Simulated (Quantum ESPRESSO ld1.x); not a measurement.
All-electron atom: the mendelevium ion Md5+ in [Rn] 5f10. Method: Dirac Kohn-Sham, relativistic LDA (MacDonald-Vosko exchange, VWN5 correlation), spin-unpolarised, spherical densities, point nucleus; open shells fill j = l - 1/2 first; computed with ld1.x of Quantum ESPRESSO 7.5.

Unscreened Slater integrals over Kohn-Sham orbitals (eV). Large and small components are both included. Empty in this configuration: 6d3/2.

| integral | value |
|---|---|
| F0(5f7/2,5f7/2) | 25.071 |
| F2(5f7/2,5f7/2) | 12.619 |
| F4(5f7/2,5f7/2) | 8.3094 |
| F6(5f7/2,5f7/2) | 6.1284 |
| F0(5f7/2,5f5/2) | 25.359 |
| F2(5f7/2,5f5/2) | 12.762 |
| F4(5f7/2,5f5/2) | 8.4054 |
| G2(5f7/2,5f5/2) | 12.738 |
| G4(5f7/2,5f5/2) | 8.3927 |
| G6(5f7/2,5f5/2) | 6.1915 |
| F0(5f7/2,6p3/2) | 18.738 |
| F2(5f7/2,6p3/2) | 7.8975 |
| G2(5f7/2,6p3/2) | 4.4390 |
| G4(5f7/2,6p3/2) | 3.4154 |
| F0(5f7/2,6p1/2) | 20.936 |
| G4(5f7/2,6p1/2) | 4.9492 |
| F0(5f7/2,6d3/2) | 15.594 |
| F2(5f7/2,6d3/2) | 5.4287 |
| G3(5f7/2,6d3/2) | 2.1686 |
| G5(5f7/2,6d3/2) | 1.6888 |
| F0(5f5/2,5f5/2) | 25.658 |
| F2(5f5/2,5f5/2) | 12.919 |
| F4(5f5/2,5f5/2) | 8.5141 |
| F0(5f5/2,6p3/2) | 18.839 |
| F2(5f5/2,6p3/2) | 7.8008 |
| G2(5f5/2,6p3/2) | 4.2222 |
| G4(5f5/2,6p3/2) | 3.2743 |
| F0(5f5/2,6p1/2) | 21.081 |
| G2(5f5/2,6p1/2) | 6.4620 |
| F0(5f5/2,6d3/2) | 15.651 |
| F2(5f5/2,6d3/2) | 5.3244 |
| G1(5f5/2,6d3/2) | 2.4743 |
| G3(5f5/2,6d3/2) | 2.0489 |
| F0(6p3/2,6p3/2) | 16.245 |
| F2(6p3/2,6p3/2) | 8.9645 |
| F0(6p3/2,6p1/2) | 17.351 |
| G2(6p3/2,6p1/2) | 8.7252 |
| F0(6p3/2,6d3/2) | 14.223 |
| F2(6p3/2,6d3/2) | 7.4357 |
| G1(6p3/2,6d3/2) | 8.8883 |
| G3(6p3/2,6d3/2) | 5.6297 |
| F0(6p1/2,6p1/2) | 18.866 |
| F0(6p1/2,6d3/2) | 14.848 |
| G1(6p1/2,6d3/2) | 6.9780 |
| F0(6d3/2,6d3/2) | 12.915 |
| F2(6d3/2,6d3/2) | 7.0801 |

Time and hardware: the calculation behind this took 1.1 s (wall time) on one thread of Intel Xeon at 2.6 GHz. The host was shared with other jobs, which can slow a run.
